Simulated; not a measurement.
Neutral oganesson, 118 electrons, occupied as [Rn] 5f14 6d9.5 7s2 7p6 6f0.5 (fractional occupations, a model configuration). All-electron calculation, scalar-relativistic Kohn-Sham, LDA (Slater exchange, Perdew-Wang correlation), spin-unpolarised, spherical densities, point nucleus. Program: a radial shooting solver on a logarithmic mesh with Libxc functionals.

Normalised radial functions P(r) = r R(r), r in bohr:

```
   r/bohr * 6d, o 7s (the largest magnitude, 1.04, reaches the edge; | marks zero, & curves that meet)
 0.001114                             * o
 0.001648                             *  o
 0.002419                             *  o
 0.003552                             * o
 0.005215                             * o
 0.007656                             &
  0.01124                            o|*
  0.01664                          o  |*
  0.02442                          o  |  *
  0.03586                            o|    *
  0.05264                             |  o   *
  0.07729                             |    o*
   0.1135                           o*|
   0.1666                    * o      |
   0.2465                        *    |  o
    0.362                             |       o  *
   0.5314                     o       |         *
   0.7802               *   o         |
    1.145  *                          |             o
    1.682           *                 |                       o
    2.489                       *     |            o
    3.654                            *|  o
    5.364                             &
    7.876                             &
    11.56                             &
    16.98                             &
    25.12                             &
    36.88                             &
    54.15                             &
     79.5                             &
```

6d: eigenvalue -41.556 eV, 3 radial nodes at r = 0.110, 0.278, 0.634 bohr, <r> = 1.29 bohr, 90 % of the charge inside 1.87 bohr. 7s: eigenvalue -33.565 eV, 6 radial nodes at r = 0.00853, 0.0393, 0.104, 0.224, 0.449, 0.927 bohr, <r> = 1.75 bohr, 90 % of the charge inside 2.48 bohr.

Cost: the run behind this took 0.3 s (wall time) on one thread of Intel Xeon Platinum 8488C. The host was shared, so the time is rough.
